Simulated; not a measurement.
Candidate structures and what became of them. [SeO2Cl]−. Multiplicity 1 throughout.

The numbers are results of PBE-D3(BJ)/def2-TZVPD, restricted, not measurements.

```csv
,start,first stationary point,final structure,point group,ΔE (kcal/mol)
A,"T-shaped, trans O/O",minimum,"same bonds, pyramidal, angles summing to 318°",Cs,0.0
B,"T-shaped, trans Cl/O",minimum,"same bonds, pyramidal, angles summing to 318°",Cs,0.0
C,trigonal planar,"saddle of order 1 or more (C2v, planar; Se–Cl broken, Cl− beside bent SeO2, O–Se–O 110°)","same bonds, pyramidal, angles summing to 317°",Cs,0.0
D,"pyramidal, angles summing to 284°",minimum,"same bonds, pyramidal, angles summing to 318°",Cs,0.0
```

A symmetric start tends to keep its symmetry and may stop on a saddle point; such points were followed down their imaginary modes. ΔE is the electronic energy of the final structure above the lowest one found. Bonds are judged by distance (1.2 times the sum of covalent radii, 1.32 for bridging hydrogen, 1.5 where pieces are held stiffly; atoms across a flat four-ring of two O, N, S or halogen bridges, and doubly bridged s-block atoms, are not joined). These are local relaxations, not a global search.
A, B: The run left the plane of its flat start without a push: numerical noise or an electronic solution of lower symmetry broke it.
